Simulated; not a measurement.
The nobelium ion No88+, configuration [Ne] 3s2 3p2.

Calculated with a radial shooting solver on a logarithmic mesh with Libxc functionals: non-relativistic Kohn-Sham, LB94 model potential, spin-polarised, spherical densities, point nucleus; open shells are filled with parallel spins first (spin-orbit coupling, left out, can overturn this in heavy ions); relativity is left out, which matters for an element this heavy.

Energy parts (eV):
part                   energy
kinetic             594833.66
electron-nucleus  -1223137.53
Hartree              39135.32
(The LB94 potential has no energy functional, so no total or exchange-correlation energy is given.)

Orbitals (lengths in bohr, moments of r in powers of bohr; r(90%) holds 90 % of the orbital's charge):
orbital,occ.,eigenvalue (eV),<r^4>,r(90%),<r>
1s up,1,-133494.4,2.149e-07,0.0263,0.01480
1s down,1,-133494.5,2.149e-07,0.0263,0.01480
2s up,1,-30478.33,0.00003110,0.0930,0.06097
2s down,1,-30478.33,0.00003112,0.0930,0.06099
2p up,3,-29952.08,0.00001902,0.0824,0.05131
2p down,3,-29945.28,0.00001905,0.0824,0.05133
3s up,1,-12917.17,0.0007450,0.204,0.1416
3s down,1,-12891.49,0.0007444,0.204,0.1415
3p up,2,-12716.82,0.0006148,0.195,0.1327
3p down,0,-12696.04,0.0006130,0.195,0.1325

The highest occupied level is 3p up at -12716.8 eV. The electron density at the nucleus is 7.679e+05 e/bohr^3. Summed over all electrons, <r^2> = 0.1144 bohr^2, which gives a Langevin (diamagnetic) susceptibility term of -0.0906 x 10^-6 cm^3/mol.

Timing: the run behind this took 0.09 s of wall time on one thread (processor not recorded).
